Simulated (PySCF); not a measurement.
## XPS shifts beside NMR shieldings

C6H12BCl.
Numbering: `[Cl:1][CH2:2][C@H:3]1[BH:4][CH2:5][CH2:6][CH2:7][CH2:8]1`

Structure used (PBE0-D3(BJ)/def2-SVP), in Å, numbered top down from 1:
```
atom  x, y, z in Å
Cl1    3.421    0.126    1.156
C2     2.369    0.064   -0.304
C3     0.915    0.348    0.001
B4     0.034    0.657   -1.262
C5    -1.517    0.492   -1.171
C6    -2.011   -0.473   -0.091
C7    -1.212   -0.351    1.202
C8     0.274   -0.622    0.997
H9     2.501   -0.941   -0.729
H10    2.780    0.795   -1.013
H11    0.877    1.371    0.451
H12    0.546    1.148   -2.248
H13   -1.973    0.294   -2.156
H14   -1.847    1.529   -0.933
H15   -3.084   -0.321    0.110
H16   -1.920   -1.509   -0.465
H17   -1.612   -1.046    1.957
H18   -1.343    0.663    1.623
H19    0.406   -1.654    0.622
H20    0.813   -0.580    1.957
```

Binding energies: delta-SCF UKS SCAN, pcX-2 on the ionised atom, pcseg-1 elsewhere, spin-free X2C in PySCF. Shieldings: GIAO B97-2/pcSseg-1, non-relativistic, same geometry.

```
atom  isotropic shielding (ppm)
  C2                      128.0
  C3                      136.5
  C5                      155.9
  C6                      158.1
  C7                      154.7
  C8                      154.3
```

Problem. What are the C 1s binding energies of these atoms?

Solution. 
```csv
atom,environment,C 1s (eV),isotropic shielding (ppm)
C5,sp3 carbon bound to boron,290.16,155.9
C3,sp3 carbon bound to boron,290.33,136.5
C8,ring CH2 carbon,290.44,154.3
C7,ring CH2 carbon,290.50,154.7
C6,ring CH2 carbon,290.54,158.1
C2,sp3 C–Cl carbon,292.01,128.0
```

Problem. Among the listed atoms, is the one with the highest binding energy also the least shielded?

Solution. Yes: C2 has both (292.01 eV, 128.0 ppm).

Over these 6 sites the two quantities correlate at r = -0.73. By binding energy: C5 < C3 < C8 < C7 ≈ C6 < C2. By shielding: C2 < C3 < C8 ≈ C7 < C5 < C6.

One conformer (not necessarily the lowest) at the PBE0-D3(BJ)/def2-SVP geometry, without solvent, vibrations or thermal averaging.

Run times: of two timed runs behind this (inputs of 20 atoms), the shorter needed 62 s of wall time and the longer 5.2 min, on one thread of Arm Neoverse N1. For example: B97-2/pcSseg-1 NMR shielding, 62 s. The hosts were shared with other jobs.
